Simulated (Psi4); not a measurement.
C$_{2}$H$_{3}$S (SMILES [CH]1CS1), doublet, at a GFN2-xTB geometry, with bond 5-3 at 1.6 times its length.

The Psi4 input:
```
memory 2 GB

molecule {
0 2
C     0.05294100   -0.72357840   -0.77568242
S    -0.04899591   -0.07457410    0.80861060
C    -0.03531601    0.72953333   -0.83481913
H     0.83595114   -1.37166937   -1.11628781
H     1.34472527    1.72488989   -1.19517406
H    -0.98497645    1.17749431   -1.09843144
}

set {
  basis def2-sv(p)
  reference uhf
}

energy('scf')
print_variables()
```

Question: What does this run give for the nuclear repulsion energy, dipole moment, number of basis functions?

Answer: 
```json
{
 "nuclear_repulsion_energy": "92.3421 Eh",
 "dipole_moment": "1.01 D",
 "number_of_basis_functions": "52"
}
```

These values belong to the state on which the SCF converged, which isn't shown to be the lowest.
